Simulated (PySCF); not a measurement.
**Structure elucidation problem**

The spectra below were simulated for a compound C5H12Si.

1H NMR (300 MHz, computed): δ 2.59 (m, 1H), 2.33 (m, 1H), 1.18 (d, 3H), 1.17 (d, 3H), 0.79 (m, 1H), 0.68 (m, 1H), 0.68 (m, 1H), 0.26 (m, 1H).

13C{1H} NMR (computed): δ 37.0 (CH), 28.1 (CH3), 25.4 (CH3), 21.8 (CH), 1.4 (CH2).

All values are calculated (PySCF 2.14): GIAO PBE0/pcSseg-1 shieldings, geometry: GFN2-xTB. Non-relativistic Hamiltonian, no solvent model, one averaged value for each set of equivalent atoms, a single conformation.

References, each an isolated molecule treated in the same way: TMS for 1H (31.72 ppm) and 13C (186.93 ppm).

Choose the structure that fits.
A. CC(C)[C@H]1C[SiH2]1
B. C/C=C(/C)C[SiH3]
C. C[C@@H]1C[SiH2][C@@H]1C
D. C/C=C\C[SiH2]C
E. C=C(C)[SiH](C)C

## Answers

A. 

- Rings plus π bonds: 1 (1 ring in the answer).
- 5 carbon signals for 5 carbons: no two carbons are equivalent.
- Carbon types of the structure: 2 × CH, 1 × CH2, 2 × CH3, leaving 2 H on heteroatoms.
- δC 37.0: sp3 CH; saturated and bonded to C and H only.
- δC 28.1, 25.4: methyl carbon; saturated and bonded to C and H only.
- δC 21.8, 1.4: three-membered-ring carbon; carbons of three-membered rings are unusually shielded.
- δH 1.18, 1.17: hydrogen on a methyl carbon; far from electronegative atoms and π systems.
- δH 0.79, 0.68, 0.26: hydrogen on a three-membered-ring carbon; cyclopropane-type protons are shielded by the ring.

The others: C/C=C(/C)C[SiH3] would give 5 signals for carbon-bound and other non-exchanging H, not 8; C=C(C)[SiH](C)C would give 4 carbon signals, not 5; C[C@@H]1C[SiH2][C@@H]1C has carbons computed at 33.9, 25.2, 21.7, 16.5, 14.1; C/C=C\C[SiH2]C would give 6 signals for carbon-bound and other non-exchanging H, not 8.

Shifts are as computed. Against solution values, carbons near 30 ppm lie about +3 ppm off and those near 130 ppm about +5 ppm. Of 1309 compounds with measured shifts, 239 miss one by over three times the rms of a fit or turn the order of signals round; such compounds aren't used in these exercises. No couplings were computed; multiplicities are counted from neighbouring protons, with m where these are inequivalent, close in shift, in a saturated or five-membered ring or joined by F or P, and br s for small geminal =CH2 splittings.

Timing: 5 timed runs behind this (PBE0/pcSseg-1 NMR shielding; inputs of 18 atoms) took 29 to 76 s of wall time each (median 42 s), on one thread of various Arm Neoverse and Intel Xeon processors. The hosts were shared, so the times are rough.
